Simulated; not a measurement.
Input (RI-MP2/def2-QZVPPD): A basis named .json is the Basis Set Exchange file of that set.

Input:
```yaml
crystal:
  periodic: [false, false, false]
  atoms:
    - {symbol: Ba, position_ang: [-0.00000000, -0.00000000, -0.62886067]}
    - {symbol: Cl, position_ang: [0.00000000, 0.00000000, 2.07154102]}
basis:
  gaussian:
    orbitals: def2-QZVPPD.json
    fitting: {mean_field: def2-universal-jkfit, correlation: def2-QZVPPD-RIFIT.json}
total_charge: -1
magnetization: {spin_polarized: false}
correlation: {method: mp2, electrons: outside_noble_gas}
```

Output:

```
WARN dft: RAYON_NUM_THREADS=1 ignored (pool sized by the plan → 1); use --threads N
Functional definition: HF
integrals: 0.05 GiB planned
258 factors; integrals over basis functions are off by at most 1.5e0 eV
367 factors; integrals over basis functions are off by at most 7.5e-1 eV
mean field: 0.22 GiB planned
mean field evaluation 1: about -13189.9668 eV, gradient 1.2e1 eV
mean field evaluation 2: about -13190.3579 eV, gradient 5.7e0 eV
mean field evaluation 4: about -13190.4455 eV, gradient 2.4e-1 eV
mean field evaluation 8: about -13186.8800 eV, gradient 4.2e0 eV
mean field evaluation 16: about -13190.3759 eV, gradient 2.1e0 eV
mean field -13190.44698189 eV, -484.7399857782 hartree, gradient 2.7e-6 eV, S^2 0.000000; 1 other end points of the search recorded, 0 dependent functions left out; unrestricted orbitals would lower it
9 core orbitals not correlated, not the lowest: weight in the atoms' cores, before any rotation towards them, 0.836 or more for the frozen orbitals, at most 0.154 for the correlated occupied ones
reference -13190.44698189 eV, -484.7399857782 hartree; 5, 5 occupied and 125, 125 virtual orbitals, 367 factors
second order -6.64000777 eV of doubles, -0.00000000 eV of singles
Total energy: -13197.08698965 eV, -484.9840015629 hartree
```
